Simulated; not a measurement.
All-electron atom: Rn3+ in [Hg] 6p3. Method: scalar-relativistic Kohn-Sham, PBE, spin-polarised, spherical densities, point nucleus; open shells are filled with parallel spins first (spin-orbit coupling, left out, can overturn this in heavy ions); computed with a radial shooting solver on a logarithmic mesh with Libxc functionals.

Local quantities along the radius. ELF = 1/(1 + alpha^2) is the electron localisation function; alpha = (tau - tau_W)/tau_unif compares the Pauli kinetic energy density with that of the uniform gas (summed over spins). tau is taken from the large components.

```
   r/bohr * ELF (the largest magnitude, 0.999, reaches the edge; | marks zero)
 0.001649 |                                                      *
 0.002217 |                                                      *
 0.003005 |                                                      *
  0.00404 |                                                      *
 0.005432 |                                                      *
 0.007303 |                                                     *
 0.009818 |                                                 *
  0.01331 |                                      *
  0.01789 |                     *
  0.02405 |                   *
  0.03234 |                               *
  0.04348 |                                        *
  0.05892 |                                 *
  0.07922 |                   *
   0.1065 |                            *
   0.1432 |                                      *
   0.1941 |                     *
   0.2609 |                      *
   0.3508 |                                      *
   0.4717 |                            *
   0.6341 |                  *
   0.8594 |                                   *
    1.155 |                            *
    1.553 |                     *
    2.089 |                                    *
    2.808 |                                     *
    3.806 |            *
    5.117 *
```

On this mesh the ELF has minima near r = 0.021, 0.079, 0.22, 0.63, 1.6 bohr, which separate the shells, and maxima near 0.043 (0.74), 0.14 (0.71), 0.35 (0.72), 0.86 (0.66), 2.4 (0.73).

Timing: the run behind this took 0.43 s of wall time on one thread (processor not recorded).
